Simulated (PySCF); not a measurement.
# From computed data to an observable: oscillator strength and radiative lifetime

Al(F)2(NCO) (CAlF2NO), SMILES O=C=[N][Al]([F])[F].

The structure is a stationary point at B3LYP-D3(BJ)/def2-SVP. Other conformers were not sampled.

TDA-M06-2X/def2-SVPD in PySCF puts the first singlet state with f over 0.02 at 7.19 eV (vertical), with the transition dipole (-0.382, 0.000, 0.000) in atomic units.

Task: Find the oscillator strength, the wavelength and the radiative lifetime that this transition would have in vacuum if emission retraced absorption.

Result: 
|μ|² = 0.1459 au, so |μ| = 0.97 D. ΔE = 7.19/27.211 = 0.2642 hartree. f = (2/3) ΔE |μ|² = 0.026 (the program prints 0.026).
λ = 1239.84/7.19 = 172 nm; ν = 57991 cm⁻¹.
Einstein's coefficient A = 0.6670 ν² f s⁻¹ (ν in cm⁻¹) = 5.8e7 s⁻¹, so τ = 1/A = 17 ns. This state is S3; the lower singlets have f = 0.000, 0.011. The figure is the radiative limit of this one transition; relaxation, internal conversion, crossing to triplets and a medium change what is measured.
